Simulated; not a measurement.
Results at the PBE0-D4/def2-TZVP geometry: HOMO energy (ωB97M-V/def2-TZVPP) -10.50 eV; HOMO–LUMO gap (B3LYP/def2-TZVPP) 6.74 eV; LUMO energy (PBE0/def2-TZVPP) -1.33 eV.

Each molecule was computed in one conformer, which needn't be the lowest.

Problem. Which molecule gave them?
A. `[CH3][GeH2][C]#C[SiH](C)F`
B. `[OH][GeH2][NH][SiH](O)Cl`
C. `F[SiH2][SiH2]F`
D. `F[SiH](F)[SiH3]`

Solution. C. The others give `[CH3][GeH2][C]#C[SiH](C)F`: -10.18, 6.94, -0.63; `F[SiH](F)[SiH3]`: -10.66, 7.80, -0.43; `[OH][GeH2][NH][SiH](O)Cl`: -10.35, 7.43, -0.05.

B3LYP here is the variant with VWN-RPA as its local correlation; programs differ in this.

Wall-clock times of runs on species here: PBE0-D4/def2-TZVP vibrational analysis (2 runs), 1.9 to 5.2 min each. They ran on 2 to 3 threads (processor not recorded), plus one NVIDIA H100 GPU for one of the runs. Some shared GPUs; development build.
